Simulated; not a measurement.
C₆H₁₈MoN₃O⁻, that is MoO(NMe2)3 with one electron more. Total charge -1; triplet. Geometry r2SCAN-D4/def2-SVP, that of the neutral doublet; atoms count from 1.

```xyz
29

Mo    0.752    0.389    0.073
O     2.262    1.183   -0.031
N    -0.638    1.444    0.967
C    -2.059    1.275    0.755
C    -0.326    2.415    1.997
H    -2.569    0.908    1.669
H    -2.249    0.552   -0.054
H    -2.542    2.235    0.475
H     0.763    2.524    2.114
H    -0.740    3.412    1.743
H    -0.751    2.122    2.979
N     0.866   -1.422    0.813
C    -0.076   -2.487    0.542
C     1.877   -1.790    1.785
H     0.439   -3.393    0.159
H    -0.813   -2.172   -0.213
H    -0.628   -2.787    1.456
H     2.581   -0.960    1.947
H     1.427   -2.058    2.763
H     2.462   -2.667    1.440
N     0.035    0.114   -1.727
C     0.552   -0.927   -2.597
C    -0.550    1.209   -2.478
H    -0.258   -1.355   -3.222
H     0.995   -1.743   -2.007
H     1.331   -0.543   -3.287
H    -0.934    1.985   -1.798
H     0.185    1.685   -3.159
H    -1.394    0.852   -3.103
```

In the def2 sets Mo takes a core potential; there is no spin–orbit coupling. Single mean-field runs in def2-TZVP are fitted with def2-universal-jkfit. The highest occupied level of the charge -1 triplet lies above zero (up to 1.85 eV). By energy differences it is unbound by 0.41 eV (vertical, to the charge 0 doublet, at PBE0-D4/def2-TZVP) and held by the finite basis. At PBE0-D4/def2-TZVP a singlet of charge -1 lies 0.80 eV below the triplet, each at its own geometry.

(1) Estimate the Mulliken populations from the PBE0/def2-TZVP orbitals of the program.

(2) Where does the spin sit?

(3) And the Mayer bond orders between bonded heavy atoms (over 0.3)?

Answers

(1) 
```
atom  charge (e)  spin (α − β)  d electrons
 Mo1        0.93          1.78         4.06
  O2       -0.74          0.05            –
  N3       -0.44          0.05            –
  C4       -0.26         -0.02            –
  C5       -0.23         -0.04            –
  H6        0.06          0.02            –
  H7        0.14          0.00            –
  H8        0.07          0.01            –
  H9        0.14          0.00            –
 H10        0.07          0.00            –
 H11        0.05          0.04            –
 N12       -0.44          0.05            –
 C13       -0.26         -0.02            –
 C14       -0.23         -0.04            –
 H15        0.07          0.01            –
 H16        0.14          0.00            –
 H17        0.06          0.02            –
 H18        0.14          0.00            –
 H19        0.05          0.04            –
 H20        0.07          0.00            –
 N21       -0.42          0.02            –
 C22       -0.26          0.00            –
 C23       -0.26          0.00            –
 H24        0.06          0.01            –
 H25        0.14          0.00            –
 H26        0.07          0.01            –
 H27        0.14          0.00            –
 H28        0.07          0.01            –
 H29        0.06          0.01            –
```
Mulliken values and Mayer orders depend strongly on the basis.

(2) Summed by element: Mo 1.78, O 0.05, N 0.12, C -0.12, H 0.17, of 2 unpaired in all. Largest on single atoms: Mo1 1.78, N3 0.05, N12 0.05.

(3) Mo1–O2 1.91 (1.71 Å); Mo1–N3 0.82 (1.96 Å); Mo1–N12 0.82 (1.96 Å); Mo1–N21 0.84 (1.96 Å); N3–C4 1.01 (1.45 Å); N3–C5 1.01 (1.45 Å); N12–C13 1.01 (1.45 Å); N12–C14 1.01 (1.45 Å); N21–C22 1.01 (1.45 Å); N21–C23 1.01 (1.45 Å).
